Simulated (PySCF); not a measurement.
Ge(H)2(vinyl)(NH2) (C2H7GeN), SMILES [NH2][GeH2][CH]=C. Heavy atoms are numbered as in [GeH2:1]([NH2:2])[CH:3]=[CH2:4]. Hydrogens are named by the atom that carries them.

Geometry optimised at PBE0-D3(BJ)/def2-SVP. Other conformers were not sampled.

Computed with r2SCAN/def2-TZVP in PySCF.

Atomic charges (e), one atom of each kind:

```csv
atom,meta-Löwdin,IAO,Löwdin,Mulliken
Ge1 (GeH2),?,0.75,0.40,0.31
N2 (NH2),?,-0.82,-0.37,-0.63
C3 (CH),?,-0.41,-0.37,-0.23
C4 (CH2),-0.23,-0.29,-0.22,-0.22
H on Ge1,-0.07,-0.10,-0.06,-0.01
H on N2,?,0.26,0.15,0.23
H on C3,0.12,0.15,0.13,0.11
H on C4,0.12,0.14,0.12,0.12
```

Task: Complete the blanks. (An estimate is asked for; the answer gives what the named calculation found.)

Result: 
- Ge1 (GeH2), meta-Löwdin: 0.61
- N2 (NH2), meta-Löwdin: -0.70
- C3 (CH), meta-Löwdin: -0.33
- H on N2, meta-Löwdin: 0.23
